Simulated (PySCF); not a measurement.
# C 1s core levels and what the atom is bonded to

Gas-phase molecules, one conformer each, relaxed by PBE0-D3(BJ)/def2-SVP with no frequency check. Core levels by delta-SCF with SCAN, pcX-2 on the ionised atom and pcseg-1 elsewhere, spin-free X2C; energies from the vacuum level.

The core-hole states of N#[C][AlH-]1[NH2+][AlH2-][NH2+][AlH2-][NH2+]1, C#C[Si](C)(C)C, N#C[Si](Cl)(Cl)P[SiH3], N#[C][Ge]([OH])([Cl])[Cl], N#C[As]([SiH3])[SiH3], N#CN([SiH3])[SiH3] are spin-contaminated (⟨S²⟩ 0.83, 0.85, 0.82, 0.83, 0.81, 0.81 against 0.75 for a pure doublet), so those values and differences from them are less sure.

```csv
structure (SMILES),C bonded to,mean electronegativity of these (Pauling),C 1s (eV)
N#[C][AlH-]1[NH2+][AlH2-][NH2+][AlH2-][NH2+]1,1 Al + 1 N,2.33,291.25
C#C[Si](C)(C)C,1 C + 1 H,2.38,290.09
N#C[Si](Cl)(Cl)P[SiH3],1 N + 1 Si,2.47,?
N#[C][Ge]([OH])([Cl])[Cl],1 Ge + 1 N,2.52,292.55
N#C[As]([SiH3])[SiH3],1 As + 1 N,2.61,291.58
N#CN([SiH3])[SiH3],2 N,3.04,292.79
```

Fit a straight line to the complete rows and predict the core level of C in N#C[Si](Cl)(Cl)P[SiH3], bonded to 1 N + 1 Si.

E = 284.532 + 2.764·χ (5 points, rms 0.67 eV, correlation 0.719). At 2.47 this gives 291.36 eV; the calculation itself gave 292.08 eV, so the fit is off by 0.72. The points scatter widely, so the line says little.

For scale, for N#C[Si](Cl)(Cl)P[SiH3]: run time: 43 s on 1 thread of Arm Neoverse V1 (aarch64), shared host, peak memory 0.67 GiB, launched as `OMP_NUM_THREADS=1 python cluster_run.py task.json out`.
